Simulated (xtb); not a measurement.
F3La, triplet, geometry from GFN2-xTB (such geometries of metal compounds can be far from the true shape) (the triplet is an excited state: the ground state of LaF3 is a closed-shell singlet).

Input for xtb:
```
$ xtb mol.xyz --gfn 0 --uhf 2 --etemp 1000 --json

# file mol.xyz
4

La     0.00000000    -0.00000000     0.00000000
F     -1.73418446    -1.07254064     0.04451376
F      0.01511140     1.88215686    -0.78547938
F      1.71907306    -0.80961621     0.74096562
```

Task: What does this run give for the partial charges in atom order, total energy (a free energy at this electronic temperature)?

Result: 
| Item | Value |
|---|---|
| partial charges in atom order | La1 1.09, F2 -0.36, F3 -0.36, F4 -0.36 |
| total energy (a free energy at this electronic temperature) | -12.9184 Eh |
